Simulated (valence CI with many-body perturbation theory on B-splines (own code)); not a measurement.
**No³⁹⁺: electric-dipole lines**

Calculated by valence CI with perturbative core correlation (CI+MBPT): three valence electrons over a frozen Dirac-Fock core [Kr] 4d10 4f14, a basis of 11 s, 11 p, 9 d, 7 f, 5 g, 2 h, 1 i functions for each j, with the one-electron correlation potential Σ1, the two-electron term Σ2, the three-electron term Σ3, Breit, model QED; selected CI, second order for the rest (own B-spline code, finite nucleus).

No measured spectrum was set against this ion. As an estimate, large intervals hold to a few tenths of a per cent, small ones and those within an open d or f shell to about a per cent. The list stops below the first excitations out of the core.

Lines 1 to 9 of 9 in falling wavelength, among levels below 279.49 eV, chosen from the strongest by gf and those to the six lowest levels. Wavelengths and rates use the calculated energies. Electric multipoles are in the length gauge, E1 and E2 with the static RPA response of the core. Weak lines are less certain than strong ones. Lines between different terms over intervals too small for the method are left out, as are lines whose strength nearly cancels. The highest levels of a list are the least certain.

Levels are named by their leading jj configuration (3d3/2^4 stands for four electrons in 3d with j = 3/2), which in mixed levels can hold well under half, so a name can repeat and another be missing. Letters in brackets count levels of one name in rising energy.

```csv
λ vac (nm),Upper,Lower,A (s⁻¹),S (a.u.)
22.45,(5s^2 5p3/2) J=3/2,(5s 5p1/2^2) J=1/2,2.28e+07,5.10e-04
15.68,(5s 5p1/2 5p3/2) J=3/2 [a],(5s^2 5p3/2) J=3/2,3.52e+09,2.67e-02
14.48,(5s 5p1/2 5p3/2) J=5/2,(5s^2 5p3/2) J=3/2,1.97e+10,1.77e-01
13.86,(5s 5p1/2^2) J=1/2,(5s^2 5p1/2) J=1/2,4.46e+10,1.17e-01
13.22,(5s 5p1/2 5p3/2) J=3/2 [b],(5s^2 5p3/2) J=3/2,2.79e+10,1.27e-01
13.12,(5s 5p1/2 5p3/2) J=1/2,(5s^2 5p3/2) J=3/2,3.31e+10,7.38e-02
5.541,(5s 5p1/2 5p3/2) J=3/2 [a],(5s^2 5p1/2) J=1/2,1.39e+10,4.66e-03
5.200,(5s 5p1/2 5p3/2) J=3/2 [b],(5s^2 5p1/2) J=1/2,1.02e+12,2.82e-01
5.184,(5s 5p1/2 5p3/2) J=1/2,(5s^2 5p1/2) J=1/2,1.58e+12,2.17e-01
```

The run behind this took 74 s of wall time on one thread of Arm Neoverse V2. The host was shared, so the time is rough.
